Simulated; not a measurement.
Reactions of CH5FGeS (`[CH3][GeH]([F])[SH]`).

Calculated with an electronic-structure code (gas phase, PBE0-D4/def2-TZVP geometries, no zero-point term in ΔE). CCSD(T)/CBS is the MP2 limit (def2-TZVPP, def2-QZVPP) plus CCSD(T) − MP2 in def2-TZVPP, frozen cores. This one scheme is used for every species. Double bonds are as drawn, so ΔE can hold a change between cis and trans. Functionals use def2-TZVPP. B3LYP here is the variant with VWN-RPA as its local correlation; programs differ in this. No spin–orbit coupling; open shells (•) take unrestricted orbitals. For Ge outer-core shells are correlated without core-valence functions, which leaves a few kJ/mol of doubt a bond. Scalar relativity is left out up to krypton. One conformer a species, not always the lowest.

```
                                                                       reaction  B3LYP-D4 (eV)  r2SCAN-D4 (eV)  CCSD(T)/CBS(def2) (eV)
                     `[CH3][GeH]([F])[SH]` + HCl → `[CH3][GeH]([SH])[Cl]` + H–F          -0.11           -0.09                   -0.16
                      `[CH3][GeH]([F])[SH]` + H₂O → `[CH3][GeH]([OH])[F]` + H₂S           0.08            0.09                    0.10
           `[CH3][GeH]([F])[SH]` + `N/C=C/C=O` → `CN/C=C/C=O` + `[F][GeH2][SH]`           0.69            0.73                    0.77
`[CH3][GeH]([F])[SH]` + `O=CB(F)[SiH3]` → `[CH3][GeH]([SiH3])[SH]` + `O=CB(F)F`          -1.25           -1.26                   -1.25
                       `[CH3][GeH]([F])[SH]` + H₂O → `[OH][GeH]([F])[SH]` + CH₄          -0.54           -0.55                   -0.45
                    `[CH3][GeH]([F])[SH]` → `[CH2]` (triplet) + `[F][GeH2][SH]`           4.88            4.75                    5.00
    `[CH3][GeH]([F])[SH]` + `CC(C)(C)N` → `[CH3][GeH]([NH2])[SH]` + `CC(C)(C)F`           0.52            0.52                    0.55
          `[CH3][GeH]([F])[SH]` + `ClC1=CB1` → `[F][GeH]([SH])[Cl]` + `CC1=CB1`          -1.08           -1.06                   -1.05
               `[CH3][GeH]([F])[SH]` + `[SiH3]`• → `[CH3][Ge]([F])[SH]`• + SiH₄          -0.49           -0.38                   -0.32
                  `[CH3][GeH]([F])[SH]` + CH₃NH₂ → `N[CH2][GeH]([F])[SH]` + CH₄           0.04            0.06                    0.07
```

Largest T1 diagnostic: 0.016, for `N/C=C/C=O`.

Wall-clock times of runs on species here (2 to 16 atoms): PBE0-D4/def2-TZVPP single point (27 runs), 0.15 to 6.5 s each on 2 to 4 threads; r2SCAN-D4/def2-TZVPP single point (27 runs), 0.45 to 8.1 s each on 2 to 4 threads; MP2/def2-QZVPP single point (19 runs), 3.7 to 46 s each on 2 to 4 threads, plus one NVIDIA H100 GPU for 2 of the runs; PBE0-D4/def2-TZVP vibrational analysis (24 runs), 0.8 s to 5.1 min each on 2 to 4 threads, plus one NVIDIA H100 GPU for one of the runs. They ran on various AMD EPYC, Arm Neoverse and Intel Xeon processors (where recorded). Some hosts and some GPUs were shared, so the times are rough. The program was a development build.
